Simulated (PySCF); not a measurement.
Core binding energy against partial charge

C4H6SSi.
Structure used (GFN2-xTB), in Å, numbered top down from 1:
```
atom  x, y, z in Å
C1     2.4941   -0.5312    0.2309
C2     1.3988   -0.3004   -0.1955
C3     0.0630   -0.0238   -0.6503
C4    -0.9670   -1.0634   -0.1744
S5    -2.3103   -0.0060    0.5098
Si6   -0.8186    1.4956    0.1317
H7     3.4616   -0.7370    0.5792
H8     0.0698    0.0315   -1.7427
H9    -1.3656   -1.6904   -0.9693
H10   -0.5821   -1.6962    0.6233
H11   -0.1946    2.0058    1.3432
H12   -1.2479    2.5148   -0.8148
```

Binding energies: PySCF 2.14.0, delta-SCF UKS SCAN, pcX-2 on the ionised atom, pcseg-1 elsewhere, spin-free X2C. Charges: PBE0/pcSseg-1 ground-state density, for the ionised atom.

```json
{"atom": "C1", "environment": "terminal alkyne carbon", "C 1s (eV)": "289.94", "Mulliken (e)": "-0.377", "IAO (e)": "-0.263", "Hirshfeld (e)": "-0.128", "ESP (e)": "-0.553"}
{"atom": "C2", "environment": "alkyne carbon", "C 1s (eV)": "290.65", "Mulliken (e)": "+0.316", "IAO (e)": "-0.029", "Hirshfeld (e)": "-0.047", "ESP (e)": "+0.228"}
{"atom": "C3", "environment": "sp3 carbon bound to silicon", "C 1s (eV)": "291.23", "Mulliken (e)": "-0.566", "IAO (e)": "-0.393", "Hirshfeld (e)": "-0.097", "ESP (e)": "-0.590"}
{"atom": "C4", "environment": "sp3 carbon bound to sulfur", "C 1s (eV)": "291.34", "Mulliken (e)": "-0.217", "IAO (e)": "-0.308", "Hirshfeld (e)": "-0.061", "ESP (e)": "-0.042"}
```

Problem. How well does each charge scheme correlate with the binding energies over these sites?

Solution. Hirshfeld: r = 0.56, slope 9.9 eV per e; ESP: r = 0.20, slope 0.3 eV per e; Mulliken: r = -0.13, slope -0.2 eV per e; IAO: r = -0.39, slope -1.6 eV per e. Hirshfeld charges have the highest r, on only 4 points.

Problem. The point-charge model writes a binding energy as kq + V + constant, with V the potential of the other atoms' charges at the site. What does it give with the Mulliken charges?

Solution. V = Σ 14.40 eV Å × q/r over all other atoms: +3.81 eV at C1, -6.34 eV at C2, +6.83 eV at C3, +1.94 eV at C4. Fitting binding energy − V to q gives k = 14.6 eV per e and leaves an rms residual of 0.40 eV, against 0.55 eV for the fit on q alone. The model has no term for differences in relaxation between sites.

Spin contamination (⟨S²⟩ against 0.75 for a pure doublet) is marked for C 1s of C2 (0.85), which makes this value less certain. Geometry: GFN2-xTB, one conformer, isolated molecule.

Of two timed runs behind this (inputs of 12 atoms), the shorter needed 37 s of wall time and the longer 2.5 min, on one thread of Arm Neoverse N1. For example: PBE0/pcSseg-1 NMR shielding, 37 s. The hosts were shared, so the times are rough.
